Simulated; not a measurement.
Ionisation ladder of gadolinium, from Gd XLV to Gd LXIV. Each ion is in the ground configuration listed by NIST, and IE = E(next ion) - E(this ion), with E = 0 for the bare nucleus. Calculated with a radial shooting solver on a logarithmic mesh with Libxc functionals: scalar-relativistic Kohn-Sham, PBE, spin-polarised, spherical densities, finite nucleus; open shells are filled with parallel spins first (spin-orbit coupling, left out, can overturn this in heavy ions); Fermi nuclear charge, rms radius 5.1569 fm.

\begin{tabular}{lrrrrrrr}
species & configuration & E (hartree) & IE, Delta-SCF (eV) & <r> HOMO (bohr) & IE, NIST (eV) & kind & error (eV) \\ \hline
Gd XLV & [Ar] 3d2 & -9618.1320 & 3526.5 & 0.199 & 3546 & theory & -19.5 \\
Gd XLVI & [Ar] 3d1 & -9488.5338 & 3640.3 & 0.197 & 3660 & theory & -19.7 \\
Gd XLVII & [Ar] & -9354.7552 & 4037.3 & 0.221 & 3980 & theory & +57.3 \\
Gd XLVIII & [Ne] 3s2 3p5 & -9206.3860 & 4137.4 & 0.220 & 4080 & theory & +57.4 \\
Gd XLIX & [Ne] 3s2 3p4 & -9054.3393 & 4236.0 & 0.219 & 4191 & theory & +45.0 \\
Gd L & [Ne] 3s2 3p3 & -8898.6693 & 4366.9 & 0.217 & 4294 & theory & +72.9 \\
Gd LI & [Ne] 3s2 3p2 & -8738.1900 & 4469.7 & 0.216 & 4578 & theory & -108.3 \\
Gd LII & [Ne] 3s2 3p1 & -8573.9332 & 4570.9 & 0.215 & 4693 & theory & -122.1 \\
Gd LIII & [Ne] 3s2 & -8405.9564 & 4929.6 & 0.220 & 4914 & theory & +15.6 \\
Gd LIV & [Ne] 3s1 & -8224.7963 & 5040.2 & 0.219 & 5025 & theory & +15.2 \\
Gd LV & [Ne] & -8039.5741 & 11502.6 & 0.0806 & 11273 & theory & +229.6 \\
Gd LVI & [He] 2s2 2p5 & -7616.8618 & 11779.6 & 0.0801 & 11552 & theory & +227.6 \\
Gd LVII & [He] 2s2 2p4 & -7183.9709 & 12052.1 & 0.0796 & 11861 & theory & +191.1 \\
Gd LVIII & [He] 2s2 2p3 & -6741.0644 & 12421.7 & 0.0788 & 12147 & theory & +274.7 \\
Gd LIX & [He] 2s2 2p2 & -6284.5746 & 12708.1 & 0.0783 & 13183 & theory & -474.9 \\
Gd LX & [He] 2s2 2p1 & -5817.5600 & 12989.8 & 0.0779 & 13521 & theory & -531.2 \\
Gd LXI & [He] 2s2 & -5340.1950 & 13974.8 & 0.0888 & 13943 & theory & +31.8 \\
Gd LXII & [He] 2s1 & -4826.6322 & 14253.2 & 0.0884 & 14224.6 & theory & +28.6 \\
Gd LXIII & [He] & -4302.8377 & 57951 & 0.0218 & 57783.9 & theory & +166.6 \\
Gd LXIV & 1s1 & -2173.1940 & 59136 & 0.0216 & 59065.5 & theory & +70.1 \\
\end{tabular}

Reference values: NIST Atomic Spectra Database (exp. = measured, semi-emp. = semi-empirical, theory = theoretical value adopted there). The ionisation energy per charge of the ion left behind rises most, in proportion, at Gd LXIII ([He]), from 229.89 to 919.85 eV. Open shells are spherical and high-spin; term and fine-structure splittings are not resolved. Spin-orbit splitting is averaged out at the scalar-relativistic level.

Run times: 20 timed runs behind this needed 0.02 to 0.12 s of wall time each (median 0.08 s), on one thread (processor not recorded).
